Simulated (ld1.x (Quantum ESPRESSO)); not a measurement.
# B PAW: all-electron and pseudo phase curves

B (Z = 5), PAW, made with ld1.x (Quantum ESPRESSO) 7.5 (PBE, non-relativistic). Core [He], reference 2s2 2p1. Waves: 2s (bound): rcut 1.10, rcutus 1.25 bohr; 2s channel at -0.15 Ry: rcut 1.10, rcutus 1.25 bohr; 2p (bound): rcut 2.78, rcutus 2.94 bohr; 2p channel at 0.3 Ry: rcut 2.78, rcutus 2.94 bohr; 3d channel at 0.45 Ry: rcut 3.65, rcutus 4.50 bohr. Local part: all-electron potential smoothed inside 1.35 bohr (lloc = -1). Core correction: a·sin(br)/r model core, default radius (ld1.x builds one for every PAW set, though the input has nlcc=.false.). Augmentation charge: BESSEL, radius 1.15 bohr.

The phase is arctan(r·u′/u) with u = r·R(r), unwrapped; energies in Ry, scanned from -3 to 5 Ry. A pole is an energy at which the radial function vanishes at the test radius. The pseudo phase is shifted by a multiple of π to meet the all-electron one at the reference energy, and phase errors are pseudo minus all-electron; the curves can meet again beyond the range given. Levels narrower than the energy grid can be missing from the lists of poles.

| channel | radius (bohr) | reference energy (Ry) | poles, all-electron | poles, pseudo | unbroken range about the reference energy with phases within 0.05 rad | phase error 1 Ry above the reference energy (rad) |
| --- | --- | --- | --- | --- | --- | --- |
| s | 4.88 | -0.69 | -0.67, 0.91, 3.26 | -0.67, 0.91, 3.26 | below 4.7 | -0.000 |
| p | 4.88 | -0.27 | -0.22, 1.09, 3.23 | -0.22, 0.99, 1.61, 4.69 | below 1.0 | -0.011 |
| d | 4.88 | 0.45 | 0.86, 2.59 | 0.90, 3.98 | below 1.1 | +0.321 |

Phases in the s channel:

```tsv
E (Ry)	all-electron	pseudo
-3.00	1.449	1.449
-2.76	1.443	1.443
-2.52	1.437	1.437
-2.28	1.429	1.429
-2.04	1.421	1.421
-1.80	1.410	1.410
-1.56	1.396	1.396
-1.32	1.377	1.377
-1.08	1.348	1.348
-0.84	1.277	1.277
-0.60	-1.759	-1.759
-0.36	-1.889	-1.889
-0.12	-2.075	-2.075
0.12	-2.812	-2.812
0.36	-4.230	-4.230
0.60	-4.566	-4.566
0.84	-4.689	-4.689
1.08	-4.768	-4.768
1.32	-4.844	-4.844
1.56	-4.962	-4.962
1.80	-5.309	-5.309
2.04	-6.958	-6.961
2.28	-7.568	-7.569
2.52	-7.712	-7.712
2.76	-7.778	-7.778
3.00	-7.820	-7.820
3.24	-7.852	-7.852
3.48	-7.880	-7.881
3.72	-7.910	-7.910
3.96	-7.946	-7.947
4.20	-8.000	-8.002
4.44	-8.107	-8.114
4.68	-8.499	-8.545
4.92	-10.275	-10.335
```

Time and hardware: the run behind this took 1.8 s on one thread (processor not recorded).
